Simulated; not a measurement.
A nudged elastic band was laid between two geometries of ClGe2H5O + H2 (11 atoms, charge 0, multiplicity 1).

These are results of an electronic-structure code, RKS PBE-D4/def2-SVP, not measurements.

```json
{
 "movable images": "7",
 "climbing image": "yes",
 "spring": "5.0 eV/Å²",
 "optimiser": "quadratic models (default)",
 "start path": "through a guess of the saddle point",
 "force threshold": "0.05 eV/Å",
 "iteration limit": "60",
 "end points": "relaxed"
}
```

First end point:

```xyz
11
Properties=species:S:1:pos:R:3
Ge -0.064 0.466 0.044
Ge -0.148 0.373 2.483
H -1.604 0.040 2.897
H 0.807 -0.727 3.003
H 0.251 1.747 3.082
H 1.280 0.807 -0.644
O -1.196 1.680 -0.640
H -2.100 1.555 -0.295
Cl -0.675 -1.540 -0.636
H 1.034 -3.127 1.112
H 1.502 -3.467 1.620
```

Last end point:

```xyz
11
Properties=species:S:1:pos:R:3
Ge 0.044 -0.622 -0.851
Ge 0.194 0.043 3.260
H -1.283 -0.343 2.984
H 0.521 -0.291 4.740
H 0.408 1.553 3.012
H 1.476 -0.135 -1.149
O -0.659 0.668 0.181
H -1.583 0.468 0.423
Cl -1.076 -0.729 -2.722
H -0.077 -2.018 -0.187
H 1.122 -0.788 2.337
```

**Question.** Which bonds break or form, and what moves?

**Answer.** Bonds broken: Ge1–Ge2, H10–H11. Bonds formed: Ge1–H10, Ge2–H11. ClGe2H5O + H2 becomes ClGeH3O + GeH4.

**Question.** What energy profile does the band end with?

**Answer.** It converged. The highest image is number 4 of 0 to 8, 59.2 kcal/mol above the first end and 57.7 kcal/mol above the last; the last end lies 1.5 kcal/mol above the first. Neighbouring images differ by up to 2.1 eV, so the band resolves the path poorly. A vibrational analysis at the climbing image gives one clearly imaginary mode, 1248i cm⁻¹: a first-order saddle point. The orbitals stay closed-shell, which can raise the energy where a bond breaks towards radicals; this wasn't checked here.

| image | path coordinate (Å) | energy (kcal/mol) | Ge1–Ge2 (Å) | H10–H11 (Å) | Ge1–H10 (Å) |
| --- | --- | --- | --- | --- | --- |
| 0 | 0.00 | 0.0 | 2.44 | 0.77 | 3.91 |
| 1 | 1.27 | 1.4 | 2.45 | 0.77 | 3.43 |
| 2 | 2.54 | 3.3 | 2.45 | 0.77 | 3.13 |
| 3 | 3.81 | 18.7 | 2.49 | 0.77 | 2.58 |
| 4 | 5.09 | 59.2 | 2.72 | 1.04 | 1.80 |
| 5 | 6.17 | 9.8 | 3.35 | 1.86 | 1.55 |
| 6 | 7.25 | 2.7 | 3.84 | 2.47 | 1.55 |
| 7 | 8.33 | 1.6 | 4.02 | 2.93 | 1.55 |
| 8 | 9.41 | 1.5 | 4.17 | 3.05 | 1.55 |

**Question.** What is the geometry of the highest image?

**Answer.** 
```xyz
11
Properties=species:S:1:pos:R:3
Ge 0.096 -0.290 0.061
Ge 0.181 0.117 2.754
H -1.111 -0.202 3.556
H 1.393 -0.504 3.519
H 0.378 1.659 2.763
H 1.598 0.017 -0.076
O -1.341 0.777 0.210
H -1.836 0.674 -0.633
Cl -0.457 -1.006 -2.019
H 0.120 -2.030 0.529
H 0.066 -1.407 1.365
```

The run took 7.5 min on 4 threads of Arm Neoverse V1, on a shared host, peak memory 0.22 GiB.
